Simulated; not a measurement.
The numbers below are computed, except where a source is named.
Species: Rn III. Configuration: [Hg] 6p2 7s2 (not the ground configuration).

Level of theory: Dirac Kohn-Sham, LDA (Slater exchange, Perdew-Wang correlation), spin-unpolarised, spherical densities, finite nucleus; open shells fill j = l - 1/2 first; Fermi nuclear charge, rms radius 5.6915 fm (a radial shooting solver on a logarithmic mesh with Libxc functionals).

Energy parts (eV):
part                       energy
total                  -642124.22
kinetic                 760433.60
electron-nucleus      -1633808.68
Hartree                 242431.09
exchange-correlation    -11180.24

Orbitals (lengths in bohr, moments of r in powers of bohr; <r^-3> diverges for s and p1/2; r(max) is where P^2 peaks):
orbital  occ.  eigenvalue (eV)      <r>  <r^-3>    r(max)
1s1/2       2        -98308.30  0.01506       -  0.009134
2s1/2       2        -17910.09  0.06257       -   0.05370
2p1/2       2        -17248.12  0.05104       -   0.03890
2p3/2       4        -14500.54  0.06046   27690   0.04709
3s1/2       2        -4412.227   0.1627       -    0.1512
3p1/2       2        -4108.753   0.1533       -    0.1404
3p3/2       4        -3487.458   0.1704    6667    0.1569
3d3/2       4        -2989.026   0.1475    1178    0.1212
3d5/2       6        -2858.823   0.1527   940.2    0.1257
4s1/2       2        -1071.689   0.3568       -    0.3382
4p1/2       2        -937.5126   0.3564       -    0.3347
4p3/2       4        -781.0737   0.3918    1689    0.3676
4d3/2       4        -562.4402   0.3925   274.9    0.3570
4d5/2       6        -533.2823   0.4036   213.9    0.3668
4f5/2       6        -247.5553   0.4043   49.70    0.3182
4f7/2       8        -240.5069   0.4101   46.87    0.3226
5s1/2       2        -228.1110   0.7689       -    0.7202
5p1/2       2        -179.2297   0.8101       -    0.7479
5p3/2       4        -146.2110   0.8946   353.1    0.8222
5d3/2       4         -75.8497    1.051   43.28    0.9198
5d5/2       6         -71.3519    1.085   33.07    0.9470
6s1/2       2         -46.8088    1.769       -     1.612
6p1/2       2         -34.0377    2.001       -     1.790
6p3/2       0         -29.0699    2.222   52.75     1.987
7s1/2       2         -14.6904    3.919       -     3.686

The highest occupied level is 7s1/2 at -14.690 eV. The configuration is held as typed, so some empty levels lie below it. The density falls to 0.001 e/bohr^3 at r = 5.17 bohr. The electron density at the nucleus is 3.744e+06 e/bohr^3. Summed over all electrons, <r^2> = 75.93 bohr^2, which gives a Langevin (diamagnetic) susceptibility term of -60.1 x 10^-6 cm^3/mol.

Cost: the run behind this took 0.22 s (wall time) on one thread (processor not recorded).
